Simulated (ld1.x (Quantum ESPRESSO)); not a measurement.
**PBE PAW dataset for Xe (Z = 54), scalar-relativistic all-electron reference.**

ld1.x (Quantum ESPRESSO) 7.5 was run on this input:

```
&input
   title='Xe', zed=54., rel=1, dft='PBE', iswitch=3,
   config='[Kr] 4d10 5s2 5p6',
   nld=3, rlderiv=2.15, eminld=-6.0, emaxld=5.0, deld=0.02
 /
 &inputp
   pseudotype=3, lpaw=.true., tm=.true., lloc=-1, rcloc=1.15,
   nlcc=.true., new_core_ps=.true., rcore=1.30,
   which_augfun='PSQ', rmatch_augfun=1.15,
   file_pseudopw='Xe.UPF', file_wfcaegen='ae.wfc', file_wfcncgen='nc.wfc', file_beta='beta', file_chi='chi', file_wfcusgen='us.wfc'
 /
6
5S  1  0   2.00   0.00  1.50  1.95  0.0
5S  1  0   0.00  -0.50  1.50  1.95  0.0
5P  2  1   6.00   0.00  1.15  1.50  0.0
5P  2  1   0.00  -0.25  1.15  1.50  0.0
4D  3  2  10.00   0.00  1.15  1.55  0.0
4D  3  2   0.00  -3.25  1.15  1.55  0.0
 &test
   configts(1)='4d10 5s2 5p6'
 /
```

Command:

```bash
ld1.x < Xe.in > Xe.out
```

Output (shortened: banner, matrices, multipoles, cross overlaps and the repeated all-electron block are left out):

```
[... start of the log left out ...]
     Computing logarithmic derivative in   2.15391

       Warning: n=2, l=1 expected 0 nodes, found 1
       Setting wfc to zero for this iteration
       (This warning will only be printed once per wavefunction)

       Zero norm: self consistency problem; state:  3 (l=  1, j=0.0)

       Warning: n=3, l=2 expected 0 nodes, found 1
       Setting wfc to zero for this iteration
       (This warning will only be printed once per wavefunction)

       Warning: n=1, l=0 expected 0 nodes, found 1
       Setting wfc to zero for this iteration
       (This warning will only be printed once per wavefunction)

       Zero norm: self consistency problem; state:  3 (l=  1, j=0.0)
       Zero norm: self consistency problem; state:  1 (l=  2, j=0.0)
       Zero norm: self consistency problem; state:  2 (l=  0, j=0.0)
       Zero norm: self consistency problem; state:  3 (l=  1, j=0.0)
       Zero norm: self consistency problem; state:  1 (l=  2, j=0.0)
       Zero norm: self consistency problem; state:  2 (l=  0, j=0.0)
       Zero norm: self consistency problem; state:  3 (l=  1, j=0.0)
       Zero norm: self consistency problem; state:  1 (l=  2, j=0.0)
       Zero norm: self consistency problem; state:  2 (l=  0, j=0.0)
       Zero norm: self consistency problem; state:  3 (l=  1, j=0.0)
       Zero norm: self consistency problem; state:  1 (l=  2, j=0.0)
       Zero norm: self consistency problem; state:  2 (l=  0, j=0.0)
       Zero norm: self consistency problem; state:  3 (l=  1, j=0.0)

 %%%%%%%%%%%%%%%%%%%%%%%%%%%%%%%%%%%%%%%%%%%%%%%%%%%%%%%%%%%%%%%%%%%%%%%%%%%%%%
     Error in routine run_pseudo (1):
     Errors in PS-KS equation
 %%%%%%%%%%%%%%%%%%%%%%%%%%%%%%%%%%%%%%%%%%%%%%%%%%%%%%%%%%%%%%%%%%%%%%%%%%%%%%

     stopping ...
```

The run stopped because the pseudo-atom solver did not find the valence states with the expected number of nodes, which is the usual sign of a ghost state.

The run took about 0.5 s on one core of a shared server CPU.
